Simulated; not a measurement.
Gas-phase reaction R1 → P1 + P2, each structure at its B3LYP-D3(BJ)/def2-SVP stationary point, reached from a drawn start (curvature not checked).
R1: C6H18OSi2 (SMILES C[Si](C)(C)O[Si](C)(C)C), charge 0, multiplicity 1.
P1: C6H17OSi2 (SMILES [CH2][Si](C)(C)O[Si](C)(C)C), charge 0, multiplicity 2.
P2: H atom, charge 0, multiplicity 2.

Quantity: the reaction energy.

P less R. No zero-point or thermal terms; singlets are restricted closed shells; open shells are unrestricted. One arrangement of each flexible species, with no search for the lowest.

Correlated levels freeze the cores. CBS: X⁻³ extrapolation of the correlation energy, Hartree–Fock from the larger set.

Run with an electronic-structure code (Gaussian basis) for Hartree–Fock, density functionals and correlated methods. Each number belongs to the level named beside it.

Costs are ratios of core time to PBE/def2-TZVPP (roughly 70 s), for whole runs (searches for the state included, and forces where a run took them) on one shared machine, so rough; each difference counts from 109.64 kcal/mol (MP2/CBS(cc-pV(T+d)Z, cc-pV(Q+d)Z) + ΔCCSD(T)/cc-pV(D+d)Z, a level with limits of its own).

```
level                              basis functions  cost  difference (kcal/mol)
---------------------------------  ---------------  ----  ---------------------
PBE/def2-TZVPP                                 553    ×1                  -4.14
r2SCAN/def2-TZVPP                              553    ×2                  -5.68
MP2/cc-pV(T+d)Z                                540    ×2                  -2.01
PBE0/def2-TZVPP                                553    ×2                  -4.47
B3LYP/def2-TZVPP                               553    ×2                  -3.49
wB97X-V/def2-TZVPP                             553    ×3                  -1.19
wB97M-V/def2-TZVPP                             553    ×4                  -0.61
MP2/cc-pV(Q+d)Z                               1053    ×6                  -1.10
MP2/CBS(cc-pV(T+d)Z, cc-pV(Q+d)Z)                -    ×7                  -0.38
CCSD(T)/cc-pV(D+d)Z                            234   ×70                  -5.21
```

The program is a quantum-chemistry and plane-wave code.
